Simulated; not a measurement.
Ds, 110 electrons, occupied as [Rn] 5f14 6d9 7s1 (a chosen configuration; the ground configuration is not known).

Method: scalar-relativistic Kohn-Sham, exchange-only PBE, spin-polarised, spherical densities, finite nucleus; open shells are filled with parallel spins first (spin-orbit coupling, left out, can overturn this in heavy ions); Fermi nuclear charge, rms radius 6.05 fm (estimated from 0.836 A^(1/3) + 0.57 fm); computed with a radial shooting solver on a logarithmic mesh with Libxc functionals.

Energy parts (hartree):
total: -44667.1191
kinetic: 58204.6136
electron-nucleus: -118238.6476
Hartree: 16018.8877
exchange: -651.9729

Orbitals (lengths in bohr, moments of r in powers of bohr; <r^-3> diverges for s and p1/2; r(max) is where P^2 peaks):
orbital  occ.  eigenvalue (hartree)    r(max)  <r^-3>
1s up       1             -6722.160  0.005536       -
1s down     1             -6722.160  0.005536       -
2s up       1             -1355.969   0.03555       -
2s down     1             -1355.968   0.03555       -
2p up       3             -1032.210   0.03264  106400
2p down     3             -1032.209   0.03264  106400
3s up       1             -361.2892    0.1026       -
3s down     1             -361.2886    0.1026       -
3p up       3             -274.6676    0.1106   27770
3p down     3             -274.6670    0.1106   27770
3d up       5             -219.9432   0.09151    2505
3d down     5             -219.9423   0.09151    2505
4s up       1             -101.8324    0.2274       -
4s down     1             -101.8312    0.2274       -
4p up       3             -73.78122    0.2531    7994
4p down     3             -73.78006    0.2531    7994
4d up       5             -52.94846    0.2558   678.1
4d down     5             -52.94711    0.2558   678.1
4f up       7             -33.30661    0.2159   158.9
4f down     7             -33.30533    0.2159   158.9
5s up       1             -25.67189    0.4545       -
5s down     1             -25.66928    0.4545       -
5p up       3             -16.39399    0.5186    2246
5p down     3             -16.39155    0.5186    2246
5d up       5              -8.88669    0.5714   166.7
5d down     5              -8.88400    0.5714   166.7
5f up       7              -2.00979    0.6396   27.21
5f down     7              -2.00467    0.6395   27.26
6s up       1              -4.30686    0.9110       -
6s down     1              -4.29685    0.9106       -
6p up       3              -1.91023     1.110   417.3
6p down     3              -1.88949     1.108   421.4
6d up       5              -0.19452     1.501   14.59
6d down     4              -0.15528     1.488   14.90
7s up       1              -0.28383     2.229       -
7s down     0              -0.23980     2.233       -

The highest occupied level is 6d down at -4.225 eV. The configuration is held as typed, so some empty levels lie below it. The density falls to 0.001 e/bohr^3 at r = 4.50 bohr. The electron density at the nucleus is 3.363e+07 e/bohr^3 (large components only). Summed over all electrons, <r^2> = 81.14 bohr^2, which gives a Langevin (diamagnetic) susceptibility term of -64.3 x 10^-6 cm^3/mol. The spin density at the nucleus is 1184 e/bohr^3 (1s 4, 2s -1, 3s 1, 4s 1, 5s 1, 6s -37, 7s 1215).

Time and hardware: the calculation behind this took 0.39 s of wall time on one thread of Arm Neoverse V2. The host was shared with other jobs.
